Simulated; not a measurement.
cis-TiMe2(acac)2 (C12H20O4Ti). Total charge 0; singlet. Geometry PBE-D4/def2-SVP.

Cartesian coordinates in Å:
```
Ti 0.3807 1.2725 0.2173
C 0.3429 2.3670 -1.5794
H 0.0895 3.4084 -1.2847
H -0.3903 1.9941 -2.3184
H 1.3680 2.3313 -2.0074
C 0.9033 2.7871 1.5620
H 0.0790 3.5221 1.6769
H 1.8140 3.3111 1.1990
H 1.1280 2.3347 2.5528
O -0.0604 -0.3742 -1.2855
C 0.6652 -1.3536 -1.5912
C 0.1061 -2.3786 -2.5588
C 2.0058 -1.5452 -1.1015
C 2.6733 -0.6168 -0.3085
C 4.1023 -0.8194 0.1208
O 2.1261 0.4889 0.1115
H 0.3960 -3.4108 -2.2790
H -0.9948 -2.2878 -2.6019
H 0.5118 -2.1880 -3.5754
H 2.5538 -2.4421 -1.4217
H 4.5318 -1.7623 -0.2639
H 4.1576 -0.8144 1.2291
H 4.7180 0.0349 -0.2289
O -1.5976 1.5942 0.2381
C -2.6108 0.8324 0.4359
C -3.9504 1.4099 0.0561
C -2.5121 -0.4501 1.0152
C -1.2880 -0.9283 1.5306
C -1.2337 -2.1903 2.3553
O -0.1741 -0.3183 1.3630
H -4.7929 0.7374 0.2995
H -4.0903 2.3831 0.5694
H -3.9538 1.6250 -1.0325
H -3.4285 -1.0295 1.1866
H -2.2130 -2.6982 2.4250
H -0.8780 -1.9455 3.3777
H -0.4845 -2.8808 1.9170
```

Single mean-field runs in def2-TZVP are fitted with def2-universal-jkfit.

(1) Estimate the orbital energies around the gap (eV) with PBE-D4/def2-TZVP, r2SCAN-D4/def2-TZVP, PBE0-D4/def2-SVP, PBE0-D4/def2-TZVP, CAM-B3LYP-D4/def2-TZVP.

Answers

(1) 
```tsv
orbital	PBE-D4/def2-TZVP	r2SCAN-D4/def2-TZVP	PBE0-D4/def2-SVP	PBE0-D4/def2-TZVP	CAM-B3LYP-D4/def2-TZVP
HOMO−9	-8.30	-8.63	-9.71	-9.76	-11.20
HOMO−8	-8.17	-8.50	-9.59	-9.64	-11.09
HOMO−7	-7.34	-7.66	-8.87	-8.95	-10.43
HOMO−6	-7.20	-7.53	-8.72	-8.80	-10.27
HOMO−5	-6.48	-6.77	-7.96	-8.01	-9.48
HOMO−4	-6.19	-6.49	-7.67	-7.72	-9.19
HOMO−3	-5.96	-6.14	-6.94	-7.01	-8.32
HOMO−2	-5.81	-5.99	-6.84	-6.89	-8.19
HOMO−1	-5.24	-5.52	-6.55	-6.60	-7.94
HOMO	-5.16	-5.40	-6.39	-6.43	-7.76
LUMO	-2.77	-2.62	-1.76	-1.82	-0.73
LUMO+1	-2.57	-2.43	-1.54	-1.58	-0.49
LUMO+2	-2.29	-2.14	-1.20	-1.17	-0.04
LUMO+3	-1.85	-1.68	-0.72	-0.74	0.41
LUMO+4	-1.62	-1.45	-0.49	-0.52	0.63
LUMO+5	-0.11	0.16	0.75	0.60	1.27
```

Wall times with 37 atoms in the input: PBE0-D4/def2-TZVP single point, 4.7 s; PBE-D4/def2-TZVP single point, 5.5 s; PBE0-D4/def2-SVP single point, 6.5 s; CAM-B3LYP-D4/def2-TZVP single point, 8 s; r2SCAN-D4/def2-TZVP single point, 8 s. They ran on one NVIDIA H100 GPU, with 2 threads of AMD EPYC 7R13. Launch command: `dft run in.yaml --threads 2 --pin off --events-out ev --progress --plain --max-ram 22528MiB --backend cuda --devices 0, --max-vram 18GiB`. The times give a sense of scale, and aren't a controlled comparison. The hosts and some GPUs were shared with other jobs. The program was a development build.
